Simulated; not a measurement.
Reaction (redistribution): `BC[SiH](C)Cl` + `N[SiH2][InH2]` → `B[SiH2][InH2]` + `C[SiH](Cl)CN`

Isolated molecules relaxed with PBE0-D4/def2-TZVP; ΔE leaves out vibrations. CBS: MP2 limit from def2 TZ/QZ plus the TZ coupled-cluster correction, frozen cores. DFT in def2-TZVPP. B3LYP here is the variant with VWN-RPA as its local correlation; programs differ in this. Elements past krypton have def2 core potentials. For In outer-core shells are correlated without core-valence functions, which leaves a few kJ/mol of doubt a bond. One conformer a species, not always the lowest.

| level | ΔE (kcal/mol) | difference from CCSD(T)/CBS |
| --- | --- | --- |
| PBE-D4 | 26.8 | -6.7 |
| r2SCAN-D4 | 31.6 | -1.9 |
| PBE0-D4 | 30.5 | -3.0 |
| B3LYP-D4 | 34.4 | 0.9 |
| ωB97X-V | 35.4 | 1.9 |
| ωB97M-V | 34.7 | 1.2 |
| B2PLYP | 35.1 | 1.6 |
| PBE | 27.1 | -6.4 |
| r2SCAN | 31.7 | -1.8 |
| PBE0 | 30.7 | -2.8 |
| B3LYP | 34.8 | 1.3 |
| HF/def2-TZVPP | 47.2 | 13.7 |
| MP2/def2-TZVPP | 34.2 | 0.7 |
| SCS-MP2/def2-TZVPP | 36.0 | 2.5 |
| CCSD/def2-TZVPP | 35.5 | 2.0 |
| CCSD(T)/def2-TZVPP | 33.2 | -0.3 |
| HF/def2-QZVPP | 47.5 | 14.0 |
| MP2/def2-QZVPP | 34.5 | 1.0 |
| SCS-MP2/def2-QZVPP | 36.4 | 2.9 |
| HF/CBS(def2) | 47.5 | 14.0 |
| MP2/CBS(def2) | 34.5 | 1.0 |
| CCSD/CBS(def2) | 35.8 | 2.3 |
| CCSD(T)/CBS | 33.5 | 0 |

Largest T1 diagnostic among the species: 0.015.

In def2-TZVPP, CCSD(T) changes the Hartree–Fock value by −14.1 kcal/mol (the triples alone add −2.4 kcal/mol) and MP2 changes it by −13.0 kcal/mol. From PBE to PBE0 (25 % exact exchange), in def2-TZVPP and without D4, ΔE moves by +3.6 kcal/mol.

CCSD(T)/CBS has its own doubt, a few kJ/mol and more with outer-core shells, so smaller differences from it don't rank the levels.

Wall times of runs on species here (9 to 13 atoms): PBE-D4/def2-TZVPP single point (4 runs), 1.9 to 3.5 s each; r2SCAN-D4/def2-TZVPP single point (4 runs), 3.7 to 6.5 s each; B97M-V/def2-TZVPP single point (2 runs), 7 to 11 s each; wB97M-V/def2-TZVPP single point (4 runs), 8.5 to 15 s each; PBE0-D4/def2-TZVP relaxation (4 runs), 26 to 51 s each; CCSD(T)/def2-TZVPP single point (4 runs), 59 s to 3.9 min each. They ran on 2 to 4 threads of Arm Neoverse V1 or Arm Neoverse V2 (where recorded). Some hosts were shared, and the program was a development build.
